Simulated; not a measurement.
A nudged elastic band was laid between two geometries of CH6Sn + H2O (11 atoms, charge 0, multiplicity 1).

These are results of an electronic-structure code, RKS PBE-D4/def2-SVP, not measurements.

```
movable images  : 5
climbing image  : yes
spring          : 5.0 eV/Å²
optimiser       : quadratic models (default)
start path      : through a guess of the saddle point
force threshold : 0.05 eV/Å
iteration limit : 60
end points      : relaxed
```

First end point:

```xyz
11
Properties=species:S:1:pos:R:3
Sn 0.208 0.089 -0.092
H 0.225 -0.221 1.615
C 2.267 -0.007 -0.798
H 2.694 -1.007 -0.592
H 2.300 0.182 -1.889
H 2.878 0.759 -0.283
H -0.436 1.651 -0.429
H -0.693 -1.155 -0.894
O -2.731 0.032 1.093
H -2.795 -0.896 0.798
H -2.297 -0.057 1.962
```

Last end point:

```xyz
11
Properties=species:S:1:pos:R:3
Sn -0.296 0.141 -1.036
H -0.698 0.207 3.480
C 1.802 -0.136 -0.637
H 1.946 -1.157 -0.233
H 2.393 -0.020 -1.566
H 2.140 0.604 0.113
H -0.789 1.807 -1.117
H -0.842 -0.715 -2.448
O -1.144 -0.726 0.590
H -2.111 -0.587 0.592
H -0.780 -0.047 2.753
```

(1) What changes between the two ends?

(2) What energy profile does the band end with?

(3) What is the geometry of the highest image?

(4) What are the harmonic wavenumbers there?

Answers

(1) Bonds broken: Sn1–H2, O9–H11. Bonds formed: Sn1–O9, H2–H11. CH6Sn + H2O becomes CH6OSn + H2.

(2) The run converged. The highest image is number 2 of 0 to 6, 28.9 kcal/mol above the first end and 26.0 kcal/mol above the last; the last end lies 2.9 kcal/mol above the first. A vibrational analysis at the climbing image gives one clearly imaginary mode, 1101i cm⁻¹: a first-order saddle point. The orbitals stay closed-shell, which can raise the energy where a bond breaks towards radicals; this wasn't checked here.

| image | path coordinate (Å) | energy (kcal/mol) | Sn1–H2 (Å) | O9–H11 (Å) | Sn1–O9 (Å) |
| --- | --- | --- | --- | --- | --- |
| 0 | 0.00 | 0.0 | 1.74 | 0.98 | 3.17 |
| 1 | 1.78 | 3.1 | 1.74 | 0.98 | 3.22 |
| 2 | 3.57 | 28.9 | 2.16 | 1.21 | 2.23 |
| 3 | 4.66 | 6.6 | 2.98 | 1.96 | 2.04 |
| 4 | 5.75 | 3.4 | 3.90 | 2.27 | 2.03 |
| 5 | 6.84 | 3.1 | 4.05 | 2.28 | 2.03 |
| 6 | 7.94 | 2.9 | 4.53 | 2.30 | 2.03 |

(3) 
```xyz
11
Properties=species:S:1:pos:R:3
Sn -0.300 0.344 -0.487
H -0.111 0.720 1.636
C 1.801 -0.195 -0.446
H 1.906 -1.186 0.036
H 2.186 -0.252 -1.482
H 2.366 0.554 0.139
H -0.722 1.994 -0.767
H -1.034 -0.636 -1.739
O -1.769 -0.525 0.950
H -1.763 -1.502 1.040
H -0.940 0.055 1.612
```

(4) 1101i, 74, 111, 261, 355, 389, 462, 501, 527, 650, 696, 742, 771, 784, 848, 1154, 1333, 1377, 1383, 1590, 1690, 1778, 1859, 2989, 3101, 3119, 3650 cm⁻¹.

The run took 3.5 min on 2 threads of Arm Neoverse V1 (shared host), peak memory 0.13 GiB.
